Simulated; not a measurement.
Reactions of C$_{7}$H$_{16}$ (`CCC(C)(C)CC`).

Isolated molecules relaxed with PBE0-D4/def2-TZVP; ΔE leaves out vibrations. CCSD(T)/CBS is the MP2 limit (def2-TZVPP, def2-QZVPP) plus CCSD(T) − MP2 in def2-TZVPP, frozen cores. This one scheme is used for every species, atoms too. DFT in def2-TZVPP. No spin–orbit coupling; open shells (•) take unrestricted orbitals. Spin–orbit coupling would lower the free atoms: a little for C. Bonds to Br are less sure, by a few kJ/mol each and by 10 to 20 or more in all where they break to atoms, as the def2 sets lack core-valence functions. Scalar relativity is left out up to krypton. One conformer a species, not always the lowest.

| reaction | MP2/CBS(def2) (eV) | CCSD/CBS(def2) (eV) | ωB97M-V (eV) |
| --- | --- | --- | --- |
| `CCC(C)(C)CC` + ethane → `CCC(C)(CC)CC` + CH₄ | -0.07 | -0.03 | -0.05 |
| `CCC(C)(C)CC` + H–F → `CCF` + `CCC(C)C` | 0.63 | 0.43 | 0.35 |
| `CCC(C)(C)CC` → `CCCCCCC` | 0.16 | 0.06 | 0.10 |
| `CCC(C)(C)CC` → `CCCCC(C)C` | 0.08 | 0.01 | 0.04 |
| `CCC(C)(C)CC` + H₂ → `CCC(C)CC` + CH₄ | -0.53 | -0.66 | -0.63 |
| `CCC(C)(C)CC` → 7 C• + 16 H• | 95.52 | 93.77 | 95.03 |
| `CCC(C)(C)CC` + H₂S → `CCC(C)(C)S` + ethane | 0.00 | 0.04 | 0.03 |
| `CCC(C)(C)CC` → `CCC(C)C(C)C` | 0.09 | 0.05 | 0.06 |
| `CCC(C)(C)CC` + `O[SiH2]O[SiH](O)O` → `CO[SiH2]O[SiH](O)O` + `CCC(C)CC` | 0.77 | 0.64 | 0.63 |
| `CCC(C)(C)CC` + `CB(O)Br` → `COB(C)Br` + `CCC(C)CC` | 0.73 | 0.62 | 0.63 |

Give the CCSD(T)/CBS values in the same order. (Best estimate.)

Computed: -0.05, 0.49, 0.11, 0.04, -0.60, 94.81, 0.03, 0.06, 0.67, 0.65 eV.

Largest T1 diagnostic: 0.012, for `O[SiH2]O[SiH](O)O`.

Wall-clock times of runs on species here (2 to 26 atoms): PBE0-D4/def2-TZVPP single point (18 runs), 0.05 to 21 s each on 2 to 6 threads, plus one NVIDIA H100 GPU for 10 of the runs; CCSD(T)/def2-TZVPP single point (18 runs), 0.1 s to 7.8 min each on 2 to 6 threads, plus one NVIDIA H100 GPU for 10 of the runs. The processor was AMD EPYC 7R13 (where recorded). Some hosts and some GPUs were shared, so the times are rough. The program was a development build.
